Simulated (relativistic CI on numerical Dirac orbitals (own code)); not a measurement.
**The 6d ions of charge 4+**

Computed by Dirac-Coulomb-Breit CI, separate exchange-only KLI orbitals for each configuration, a model potential for QED, unscaled Slater integrals (own radial code, finite nucleus).

Each species is treated in one configuration, given outside its closed core, with all valence electrons in the open shell. Radial values are for the open shell of highest l, unscaled and averaged over j; ζ includes the Breit term. Labels give the leading LS character, summed over repeated terms.

```
 Ion  Configuration  Its lowest level  LS weight (%)  ζ (cm⁻¹)    g_J  g√(J(J+1))       Next level  E (cm⁻¹)
Db4+             6d            2D_3/2            100      4378  0.799        1.55           2D_5/2     10973
Sg4+            6d2              3F_2             87      5144  0.715        1.75             3F_3     10761
Bh4+            6d3            4F_3/2             76      5961  0.526        1.02           4F_5/2    9020.4
Hs4+            6d4     J = 0 (mixed)             49      6829               0.00             5D_1    9197.1
Mt4+            6d5            6S_5/2             62      7747  1.788        5.29  J = 5/2 (mixed)     15453
Ds4+            6d6              5D_4             61      8716  1.373        6.14    J = 2 (mixed)      6734
Rg4+            6d7            4F_9/2             73      9737  1.267        6.30  J = 3/2 (mixed)     11688
Cn4+            6d8              3F_4             92     10810  1.230        5.50    J = 2 (mixed)    8693.2
```

Cost: 8 timed runs behind this took 0.21 to 0.24 s of wall time each (median 0.21 s), on one thread (processor not recorded).
